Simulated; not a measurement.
Spin states of [AlH2]+ ([AlH2+]). Each multiplicity (1, 3) was relaxed separately, from its own frozen-core CCSD(T)/cc-pVTZ geometry; that of the singlet:

```xyz
3

Al     0.0001     0.0000    -0.0003
H      0.2448    -1.5299     0.0861
H     -0.2449     1.5299    -0.0858
```

Charge 1. Energies are electronic, without zero-point terms. Only these multiplicities were tried. The multiplicity alone is fixed; the spatial state is the one that the search reached.

Give the order of the spin states from frozen-core full CI/cc-pVTZ (restricted for the singlet, unrestricted otherwise).

Singlet < triplet. The singlet lies lowest; the triplet follows 69.7 kcal/mol above it.

```tsv
state	ΔE (kcal/mol)	<S²> of the reference	point group	bonding	Hessian
singlet	0.0	0.00	D∞h	same bonds, linear	minimum
triplet	69.7	2.04	C2v	same bonds, bent, 62°, with the ligands H···H only 1.78 Å apart	minimum
```

- singlet: distances Al1–H2 1.552 Å, Al1–H3 1.552 Å; angles at Al1 180°.
- triplet: distances Al1–H2 1.725 Å, Al1–H3 1.725 Å; angles at Al1 62°.

Full CI is exact only within this basis and frozen core, and gives the lowest state of the symmetry of its starting determinant.
